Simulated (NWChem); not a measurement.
Molecule: Al$_{2}$H$_{6}$O$_{2}$; SMILES of its parts [OH][AlH2].[AlH2][OH]

```xyz
10

Al     0.0000    -1.4265     0.0000
Al     0.0000     1.4265     0.0000
O      1.2294     0.0000     0.0818
H      2.0088     0.0000    -0.4918
H     -0.2059    -2.1867     1.3793
H      0.2059    -2.1867    -1.3793
O     -1.2294     0.0000    -0.0818
H     -2.0088     0.0000     0.4918
H     -0.2059     2.1867     1.3793
H      0.2059     2.1867    -1.3793
```
Atoms are numbered in this order, from 1.

All runs: NWChem. Pople sets run with spherical d functions. Structure relaxed at the B3LYP/6-31G* (spherical d) level. B3LYP is NWChem's, with the RPA form of VWN correlation. Atomic charges in e: unrestrained fits to the electrostatic potential beside Mulliken populations; buried atoms are poorly determined by the fit.

For level B3LYP/def2-SVP:

* **Mulliken Al1**: 0.68
* **Mulliken Al2**: 0.68
* **Mulliken O3**: -0.51
* **Mulliken O7**: -0.51

Task: Estimate the same quantities for level Hartree-Fock/6-31G*.

Result: 
| Property | Result |
|---|---|
| Mulliken Al1 | 0.91 |
| Mulliken Al2 | 0.91 |
| Mulliken O3 | -1.02 |
| Mulliken O7 | -1.02 |
